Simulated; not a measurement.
Calculated with an electronic-structure code (gas phase, PBE0-D4/def2-TZVP geometries, no zero-point term in ΔE). CCSD(T)/CBS adds triple-zeta CCSD(T) − MP2 to the extrapolated MP2 energy (def2 sets, frozen cores). DFT in def2-TZVPP. For Ge outer-core shells are correlated without core-valence functions, which leaves a few kJ/mol of doubt a bond. Scalar relativity is left out up to krypton.

Consider the redistribution: `F[CH](F)[GeH3]` + `N#CS[SiH3]` → `N#C[S][GeH3]` + `FC(F)[SiH3]`.

`F[CH](F)[GeH3]`:

```xyz
8

F     0.140    1.000    1.655
C    -0.338    0.864    0.386
F     0.154    1.901   -0.348
Ge    0.263   -0.874   -0.391
H    -1.426    0.981    0.431
H    -0.303   -2.007    0.475
H     1.795   -0.892   -0.387
H    -0.285   -0.973   -1.821
```

`N#CS[SiH3]`:

Cartesian coordinates in Å:
```
N 0.813 2.590 0.482
C 0.173 1.675 0.778
S -0.770 0.357 1.232
Si -0.136 -0.943 -0.388
H 1.324 -1.162 -0.294
H -0.896 -2.188 -0.131
H -0.509 -0.329 -1.680
```

`N#C[S][GeH3]`:

Cartesian coordinates in Å:
```
N 0.485 1.223 2.457
C 0.901 0.720 1.503
S 1.532 -0.006 0.125
Ge -0.457 -0.418 -0.866
H -1.156 0.924 -1.087
H -1.252 -1.350 0.049
H -0.052 -1.093 -2.180
```

`FC(F)[SiH3]`:

```xyz
8

F    -0.482    0.600    1.745
C    -0.517    0.711    0.384
F     0.061    1.906    0.058
Si    0.456   -0.735   -0.421
H    -1.572    0.771    0.091
H    -0.201   -2.006   -0.029
H     1.854   -0.685    0.067
H     0.400   -0.563   -1.894
```

Task: Is it downhill or uphill in electronic energy at CCSD(T)/CBS, and by how much? (Estimate.)

Result: the program gave: Nearly level: ΔE = +0.01 eV.

Task: What do these levels give: revPBE-D4, BLYP-D4, r2SCAN0-D4, ωB97X-V, RPA@PBE/def2-TZVPP, SCS-MP2/def2-TZVPP? (Estimate.)

Result: the program gave: revPBE-D4 0.00, BLYP-D4 -0.03, r2SCAN0-D4 -0.01, ωB97X-V -0.01, RPA@PBE/def2-TZVPP 0.00, SCS-MP2/def2-TZVPP 0.00 eV.

Largest T1 diagnostic among the species: 0.014.

Leaving LDA and LC-ωPBE aside and taking each functional with its dispersion term where it has one, the values, not all of them listed here, spread over 0.04 eV, from BHLYP-D4 to r2SCAN-D4. At CCSD(T), def2-SVP lies −0.03 eV from the extrapolated value and def2-TZVPP −0.01 eV. In def2-TZVPP, CCSD(T) changes the Hartree–Fock value by +0.07 eV (the triples alone add +0.00 eV) and MP2 changes it by +0.07 eV.

Wall times of runs on species here (7 to 8 atoms): BLYP-D4/def2-TZVPP single point (4 runs), 1.4 to 2.5 s each; LC-wPBE/def2-TZVPP single point (4 runs), 1.8 to 2.9 s each; PBE0-D4/def2-TZVPP single point (4 runs), 2.1 to 3.8 s each; r2SCAN-D4/def2-TZVPP single point (4 runs), 2.8 to 6 s each; PBE0-D4/def2-TZVP relaxation (4 runs), 16 to 28 s each; PBE0-D4/def2-TZVP vibrational analysis (4 runs), 77 s to 2.2 min each. They ran on 2 threads of various AMD EPYC, Arm Neoverse and Intel Xeon processors. The hosts were shared with other jobs. The program was a development build.
